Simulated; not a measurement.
A series at Si: from `C[Si](O)(O)O`, ligands are replaced one by one, each step taking up H–F and setting free H₂O; n counts the steps. PBE0-D4/def2-TZVP geometries. Each molecule was computed in one conformer, which needn't be the lowest.

CBS adds triple-zeta CCSD(T) − MP2 to the MP2 limit, frozen cores; atoms without spin–orbit coupling. 

| n | molecule | atomization energy, CCSD(T)/CBS (kJ/mol) |
| --- | --- | --- |
| 0 | `C[Si](O)(O)O` | 4455.4 |
| 1 | `C[Si](O)(O)F` | 4119.1 |
| 2 | `C[Si](O)(F)F` | ? |
| 3 | `C[Si](F)(F)F` | 3435.0 |

**Question.** By hand: fit a straight line y = ȳ + b (n − n̄) to the 3 given rows and predict n = 2.

**Answer.** n̄ = 1.333, ȳ = 4003.17; Σ(n − n̄)(y − ȳ) = -1588.57, Σ(n − n̄)² = 4.667, so b = -340.38 kJ/mol a step. Prediction: 4003.17 + (-340.38) × (0.667) = 3776.1 kJ/mol.

**Question.** By hand: compare with the computed value, 3780.1 kJ/mol, and give the steps along the whole series.

**Answer.** The line misses by 4.0 kJ/mol (computed minus predicted). Steps: -336.3, -339.0, -345.1 kJ/mol.

The steps differ by at most 8.8 kJ/mol, 2.6 % of a mean step, so the ligands' effects nearly add and a line is close. The miss is 0.4 % of the series' range. The energies themselves are unsure by some kJ/mol a bond, though much of that is common to the series.

Wall times of runs on species here: PBE0-D4/def2-TZVP vibrational analysis (4 runs), 68 s to 1.8 min each. They ran on 2 to 4 threads of AMD EPYC 7B13 or AMD EPYC 7R13 (where recorded), plus one NVIDIA H100 GPU for one of the runs. Some shared hosts and GPUs; development build.
